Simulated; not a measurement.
Ionisation ladder of barium, from Ba36+ to Ba41+. Each ion is in the ground configuration listed by NIST, and IE = E(next ion) - E(this ion). Calculated with a radial shooting solver on a logarithmic mesh with Libxc functionals: scalar-relativistic Kohn-Sham, BLYP, spin-polarised, spherical densities, point nucleus; open shells are filled with parallel spins first (spin-orbit coupling, left out, can overturn this in heavy ions).

species  configuration  E (hartree)  IE, Delta-SCF (eV)  IE, NIST (eV)    kind  error (eV)
Ba36+         [Ar] 3d2   -7145.1023              2441.5           2452  theory       -10.5
Ba37+         [Ar] 3d1   -7055.3786              2537.1           2547  theory        -9.9
Ba38+             [Ar]   -6962.1407              2847.4           2814  theory       +33.4
Ba39+     [Ne] 3s2 3p5   -6857.4995              2932.0           2901  theory       +31.0
Ba40+     [Ne] 3s2 3p4   -6749.7512              3015.6           2994  theory       +21.6
Ba41+     [Ne] 3s2 3p3   -6638.9294              3126.4           3081  theory       +45.4

Reference values: NIST Atomic Spectra Database (exp. = measured, semi-emp. = semi-empirical, theory = theoretical value adopted there). The ionisation energy per charge of the ion left behind rises most, in proportion, at Ba38+ ([Ar]), from 66.767 to 73.011 eV. Open shells are spherical and high-spin; term and fine-structure splittings are not resolved. Spin-orbit splitting is averaged out at the scalar-relativistic level.

Cost: 7 timed runs behind this took 0.1 to 3.5 s of wall time each (median 0.11 s), on one thread (processor not recorded).
